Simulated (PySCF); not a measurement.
## Simulated absorption spectrum

Species: 2,3,3-trifluoroacryloyl fluoride, C₃F₄O.
Z-matrix (Å and degrees, GFN2-xTB geometry), rows numbered from 1:
```
O 
C   1  1.1764
F   2  1.3540  1  121.14
C   2  1.4762  1  128.05  3  -179.98
F   4  1.3391  2  114.54  1     0.10
C   4  1.3425  2  127.05  1  -179.95
F   6  1.3109  4  123.90  2  -180.00
F   6  1.3075  4  125.05  2    -0.03
```

Level of theory: TDDFT wB97X-D/def2-SVPD, vertical, gas phase, core orbitals frozen in the response in PySCF 2.14.0, density-fitted response routines.

Computed states:

| state | E (eV) | f |
| --- | --- | --- |
| S1 | 5.69 | 0.0001 |
| S2 | 6.15 | 0.376 |
| S3 | 7.30 | 0.0061 |
| S4 | 8.06 | 0.013 |
| S5 | 8.16 | 0.0015 |
| S6 | 8.58 | 0.046 |
| S7 | 9.46 | 0.0001 |
| S8 | 9.47 | 0.050 |

Broadening: Gaussians 0.3 eV wide at half height, area fixed by f = 4.319×10⁻⁹ ∫ε dν̃. The width is an assumption, not a result. The curve ends short of the highest state used, and states not computed would add to its high-energy end.

Problem. What does the envelope look like, and where are its maxima?

Solution. 
E (eV), ε (L mol⁻¹ cm⁻¹) and a bar:
```
     5.24          0 
     5.36          0 
     5.49          3 
     5.61         13 
     5.74        216 
     5.86       2695 ##
     5.99      15876 ###############
     6.11      32427 ##############################
     6.24      25829 ########################
     6.36       8309 ########
     6.49        894 #
     6.61         45 
     6.74          1 
     6.86          1 
     6.99         27 
     7.12        194 
     7.24        482 
     7.37        475 
     7.49        186 
     7.62         28 
     7.74         50 
     7.87        387 
     7.99       1056 #
     8.12       1194 #
     8.24        681 #
     8.37       1213 #
     8.49       3291 ###
     8.62       3887 ####
     8.74       1803 ##
     8.87        288
```

Maxima: 202 nm (6.15 eV), ε about 34000, made up of S2 (100%); 170 nm (7.30 eV), ε about 540, made up of S3 (100%); 154 nm (8.07 eV), ε about 1300, made up of S4 (91%); 145 nm (8.58 eV), ε about 4100, made up of S6 (100%) (ε in L mol⁻¹ cm⁻¹; maxima over ε = 5, shares over 10%).

Problem. Coming from long wavelengths, where does ε first pass 100 L mol⁻¹ cm⁻¹?

Solution. At about 217 nm (5.71 eV), 0.02 eV above S1.

Problem. What would ε be at 6.15 eV, the highest of these maxima, with half the width (0.15 eV)?

Solution. About 67500 L mol⁻¹ cm⁻¹ against 33800, a factor of about 2.00; a lone state at its own centre would give exactly 2.

Problem. Does any computed singlet lie in the visible range?

Solution. No computed singlet lies in the visible range (380 to 750 nm); the lowest, at 218 nm, stands 2.42 eV above its violet end (3.26 eV).

One conformer stands for the species.

Timing: the TDDFT wB97X-D/def2-SVPD run behind this (8 atoms in its input) took 25 s (wall time) on one thread of Arm Neoverse V1, with a peak memory of 0.72 GiB. The host was shared, so the time is rough.
